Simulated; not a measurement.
Computed with an electronic-structure code on PBE0-D4/def2-TZVP structures; ΔE is electronic, products minus reactants. CCSD(T)/CBS adds triple-zeta CCSD(T) − MP2 to the extrapolated MP2 energy (def2 sets, frozen cores). DFT in def2-TZVPP. Each species was taken in one conformer, which may not be the lowest. Close contacts that the SMILES don't draw, and that count in the energies: H···Al 1.92 Å in `B[S][Al]([F])[F]`.

Reaction (ligand exchange at a B–S bond): `BS[SiH2]BC` + `[F][Al]([F])[SH]` → `B[S][Al]([F])[F]` + `CB[SiH2]S`

| level | ΔE (kJ/mol) |
| --- | --- |
| PBE-D4 | -2.9 |
| B2PLYP | 2.5 |
| PBE | -4.2 |
| SCS-MP2/def2-TZVPP | 0.9 |

What does CCSD(T)/CBS give? (Best estimate.)

The program gave: -3.5 kJ/mol. The listed levels differ from it by 0.6, 6.0, -0.7, 4.4 kJ/mol.

Largest T1 diagnostic among the species: 0.015.

In def2-TZVPP, CCSD(T) changes the Hartree–Fock value by −14.4 kJ/mol (the triples alone add −1.8 kJ/mol) and MP2 changes it by −13.9 kJ/mol.

CCSD(T)/CBS has its own doubt, a few kJ/mol and more with outer-core shells, so smaller differences from it don't rank the levels.

Wall times of runs on species here (5 to 13 atoms): PBE-D4/def2-TZVPP single point (4 runs), 0.9 to 5.5 s each; CCSD(T)/def2-TZVPP single point (4 runs), 12 s to 6 min each. They ran on 2 to 4 threads of various Arm Neoverse and Intel Xeon processors (where recorded). Some hosts were shared with other jobs. The program was a development build.
